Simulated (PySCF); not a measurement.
## Computed structure and properties of [ThO]2+

System: [ThO]2+ (singlet); start: template (C∞v). Method: PySCF 2.14.0, RKS BP86, Th Stuttgart RSC 1997 with ECP60, O def2-SVP; non-relativistic Hamiltonian with scalar-relativistic core potentials where named; density fitting; no spin-orbit coupling.

Input of the relaxation:

```python
mol = gto.M(atom='''
Th     0.00000     0.00000    -0.11768
O      0.00000     0.00000     1.70712''',
    basis={'Th': 'Stuttgart RSC 1997', 'O': 'def2-SVP'},
    ecp={'Th': 'Stuttgart RSC 1997'},
    charge=2, spin=0)
mf = dft.RKS(mol, xc='B88,P86')
mf.grids.atom_grid = (50, 194)  # f atoms: unpruned, at least (60, 302)
mf = mf.density_fit()  # fitting sets: Th AutoAux, O def2-universal-JKFIT
mf.conv_tol = 1e-08; mf.max_cycle = 55
mf.kernel(dm0)  # dm0: converged density of the start geometry
# quasi-Newton relaxation in Cartesian coordinates to a largest gradient under 0.00045 Eh/bohr, steps kept in the point group
```

Run from Python with OMP_NUM_THREADS=2; the lines above give its settings. Where DIIS fails, smearing, a level shift and second-order steps follow.
It took 14 s on 2 threads of Arm Neoverse V2, with other jobs on the host, from the converged density of the start.

Course of the relaxation:

| step | energy above end (eV) | largest force component within the symmetry (eV/Å) |
| --- | --- | --- |
| 0 | 0.0583 | 2.368 |
| 1 | 0.0039 | 0.672 |
| 2 | 0.0001 | 0.073 |
| 3 | 0.0000 | 0.003 |

Relaxed geometry (C∞v):

```xyz
2

Th    0.0000    0.0000   -0.0940
O     0.0000    0.0000    1.6834
```

| contact | Å |
| --- | --- |
| Th1–O2 (O) | 1.777 |

On the finer grid (75, 302):

| Property | Result |
| --- | --- |
| HOMO | -19.62 eV |
| LUMO | -15.57 eV |
| Dipole about the centre of mass | 5.24 D |
| Set of Mulliken populations of Th1 outside the core potential | s 4.02, p 11.97, d 11.06, f 0.78 |
| D3(BJ) dispersion energy (not in the energies) | -0.059 eV |

```
atom  Mulliken (e)  Löwdin (e)  spin (e)
 Th1          2.16        1.68      0.00
  O2         -0.16        0.32      0.00
```

On the grid (50, 194), as all that follows. Harmonic modes: a minimum; lowest 1006 cm⁻¹ (negative: unstable), highest 1006 cm⁻¹, zero-point energy 0.062 eV.

Rigid scan of O along the line from its metal:

(distance to O2 (Å), energy (eV)): (1.48, 4.131), (1.58, 1.534), (1.68, 0.325), (1.78, 0.000), (1.88, 0.240), (1.98, 0.830), (2.18, 2.514)

One start shape was tried, so this needn't be the lowest isomer.
